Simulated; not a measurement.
Reactions of C$_{2}$H$_{8}$B$_{2}$, SMILES `BCBC`.

Gas-phase electronic energies from the program, PBE0-D4/def2-TZVP geometries. CCSD(T)/CBS is the MP2 limit (def2-TZVPP, def2-QZVPP) plus CCSD(T) − MP2 in def2-TZVPP, frozen cores. This one scheme is used for every species. DFT in def2-TZVPP. For Ge outer-core shells are correlated without core-valence functions, which leaves a few kJ/mol of doubt a bond. Scalar relativity is left out up to krypton. Each species was taken in one conformer, which may not be the lowest.

```tsv
reaction	CCSD(T)/CBS(def2) (kJ/mol)
`BCBC` + `CC=N` → `BN=CC` + `CBC`	-101
`BCBC` + `OC1CCC1` → `BCBO` + `CC1CCC1`	?
`BCBC` + `[SiH3][GeH3]` → `C[BH][GeH2][SiH3]` + `BC`	20
`BCBC` + `OBCCl` → `BCBCl` + `CCBO`	?
`BCBC` + `C=NC(N)(F)F` → `C=NBC` + `BCC(N)(F)F`	-73
`BCBC` + `C[CH2][Al]([F])[F]` → `BCBCC` + `[CH3][Al]([F])[F]`	-10
`BCBC` + `NCF` → `CBNCF` + `BC`	?
`BCBC` + `F[C]1(S)[NH][AlH]1` → `CS[C]1(F)[NH][AlH]1` + `BCB`	53
`BCBC` + `CSB(C)O` → `BCB(C)C` + `CB(O)S`	-61
`BCBC` + `C#CCC` → `BCBCC#C` + `CC`	4
```

Fill in the missing values. (Best estimate.)

The program gave: `BCBC` + `OC1CCC1` → `BCBO` + `CC1CCC1`: -165.8 kJ/mol; `BCBC` + `OBCCl` → `BCBCl` + `CCBO`: -96.0 kJ/mol; `BCBC` + `NCF` → `CBNCF` + `BC`: -114.5 kJ/mol.

Largest T1 diagnostic: 0.016, for `BCBCC#C`.

Wall times of runs on species here (7 to 15 atoms): PBE0-D4/def2-TZVPP single point (30 runs), 0.65 to 5.5 s each on 2 to 4 threads; CCSD(T)/def2-QZVPP single point (2 runs), 6.5 s to 4.8 min each on 2 threads, plus one NVIDIA H100 GPU for one of the runs. They ran on various AMD EPYC, Arm Neoverse and Intel Xeon processors (where recorded). Some hosts and some GPUs were shared with other jobs. The program was a development build.
